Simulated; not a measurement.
**A basis-limit estimate, worked out**

An elementary step of CH$_{8}$N$_{2}$Si, closed shell (CH₆N₂Si ([CH3][Si]([NH])[NH2]) + H₂ → CH₆N₂Si ([CH2][Si]([NH2])[NH2]) + H₂; bonds formed: H2–H4, N6–H12; bonds broken: H2–H12, C3–H4). “Start” is the structure reached by relaxing down from the saddle towards the reactants; PBE0-D4/def2-TZVP structures. The saddle:

```
atom    x (Å)    y (Å)    z (Å)
 Si1  -0.1865   0.5321   0.0985
  H2   0.0024  -2.2683  -0.7240
  C3   1.1447  -0.0758  -0.9051
  H4   0.7279  -1.3098  -0.7992
  N5  -0.0559   1.5741   1.4118
  N6  -1.4386  -0.5089  -0.0818
  H7   2.1718   0.1092  -0.5955
  H8   1.0086   0.0942  -1.9726
  H9  -0.7327   1.6285   2.1553
 H10   0.6725   2.2659   1.4794
 H11  -2.3475  -0.5540   0.3439
 H12  -0.9667  -1.4874  -0.4106
```

Computed with an electronic-structure code (basis: def2-TZVPP and def2-QZVPP); correlated methods freeze the cores.

Energies in eV:

| quantity | saddle | start |
| --- | --- | --- |
| Hartree–Fock, triple zeta (X = 3) | -11981.95392 | -11984.55872 |
| Hartree–Fock, quadruple zeta (X = 4) | -11982.43081 | -11985.03805 |
| MP2 correlation, X = 3 | -20.93349 | -20.42394 |
| MP2 correlation, X = 4 | -22.36198 | -21.84251 |
| CCSD(T) correlation, X = 3 | -22.81365 | -22.28847 |

(1) Work out the barrier at the basis limit: extrapolate Hartree–Fock as E(X) = E∞ + A exp(−7.88 √X) and the MP2 correlation as E(X) = E∞ + B X^−2.97 (the exponents that Neese and Valeev fitted for def2-TZVPP and QZVPP), then add CCSD(T) − MP2 in triple zeta.

T1 diagnostic: at most 0.019.

Results:

(1) Each step is linear, so take the differences first (saddle − start): Hartree–Fock 2.60480 (X = 3) and 2.60724 (X = 4); MP2 correlation -0.50955 and -0.51947; CCSD(T) correlation -0.52518.
Two points give E∞ = E(4) + w [E(4) − E(3)], with w = 1/(exp(7.88 (2 − √3)) − 1) = 0.1377 for Hartree–Fock and w = 1/((4/3)^2.97 − 1) = 0.7407 for the correlation.
Hartree–Fock: 2.60724 + 0.1377 × 0.00244 = 2.6076 eV.
MP2 correlation: -0.51947 + 0.7407 × (-0.00992) = -0.5268 eV.
CCSD(T) − MP2: -0.52518 − (-0.50955) = -0.0156 eV.
Sum: 2.6076 + (-0.5268) + (-0.0156) = 2.0652 eV, or 47.62 kcal/mol. Plain CCSD(T) in triple zeta gives 2.0796 eV, so the larger basis shifts the result by -0.0144 eV.

Labels in which every atom is bracketed show which atoms are joined, not bond orders.

For scale, one of the runs: CCSD(T)/def2-TZVPP, 247 basis functions, launched by `dft run in.yaml --threads 4 --pin off --events-out ev --progress --plain --max-ram 9574MiB`. Time: 120 s of wall clock on 4 CPU threads of an Arm Neoverse V1; the host was shared. Peak host memory: 5.1 GiB.
